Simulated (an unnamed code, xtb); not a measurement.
Molecule: methanedithione, CS2 (charge 0, singlet). 
Coordinates optimised at B3LYP-D3(BJ)/def2-TZVP (unnamed code):
SMILES: [S+]#C[S-]
```xyz
3

S      0.0000     0.0000    -1.5527
C      0.0000     0.0000     0.0000
S      0.0000     0.0000     1.5527
```

Harmonic wavenumbers from GFN2-xTB (xtb, at its own minimum), cm⁻¹: 304, 304, 704, 1648.

Question: Give the harmonic wavenumbers at B3LYP-D3(BJ)/def2-TZVP (unnamed code, finite differences of forces, unscaled).

Answer: 407, 407, 678, 1562 cm⁻¹. Zero-point energy 4.4 kcal/mol.

Question: From these and the geometry, give the ideal-gas thermochemistry at 298.15 K and 1 atm (rigid rotor, harmonic oscillator).

Answer: Point group D∞h, rotational symmetry number 2. Rotational constants 3.269, 3.269 GHz. S(trans) 38.91, S(rot) 15.61, S(vib) 2.21, S(elec, spin only) 0.00, S 56.7 cal/(mol K). H(298) - H(0) 2.53 kcal/mol; G - E(el) -10.0 kcal/mol. Tabulated S at 1 bar: 56.8 cal/(mol K) (CRC Handbook, as tabulated in the package chemicals); tabulated values can hold hindered rotation, other conformers or low electronic states, which this model lacks.
